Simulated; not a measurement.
# A family of molecules: the atomisation energy (no zero-point term)

One atom is swapped for its congeners: C2H7AlO `CC[O][AlH2]`; C2H7GaO `CC[O][GaH2]`; C2H7InO `CC[O][InH2]`. All are singlets with charge 0.

Shapes, held fixed at every level: PBE0-D4/def2-TZVP. Flexible molecules stand in one conformer, not always the lowest. Programs: an electronic-structure code. Values in eV.

```
                level  C2H7AlO  C2H7GaO  C2H7InO
          HF/def2-SVP    30.95    29.38    27.84
r2SCAN0-D4/def2-TZVPP    40.48    39.06    37.66
   wB97M-V/def2-TZVPP    41.02    39.48    38.25
   wB97X-V/def2-TZVPP    41.02    39.60    38.31
    B2PLYP/def2-TZVPP    40.54    39.06    37.64
      CCSD/def2-TZVPP    39.58    38.28    36.84
   CCSD(T)/def2-TZVPP    40.04    38.78    37.36
```

At CCSD(T)/def2-TZVPP the atomisation energy falls at every step, from 40.04 to 37.36 eV. Every level shows the same order. For atoms past krypton def2 sets carry core potentials with scalar relativity. Relativity is left out for Ga unless named. Correlated rows may include outer-core shells of Ga, In, which these sets cover unevenly. Spin-orbit coupling, which grows down the group, is left out (summed over each molecule's free atoms 0.03, 0.09, 0.20 eV).

Time and hardware: 18 timed runs behind this (inputs of 11 atoms) needed 4.9 s to 6.7 min of wall time each (median 10 s), on 2 to 4 threads (processor not recorded), plus one NVIDIA H100 GPU for one of the runs. Some GPUs were shared, so the times are rough. The program was a development build.
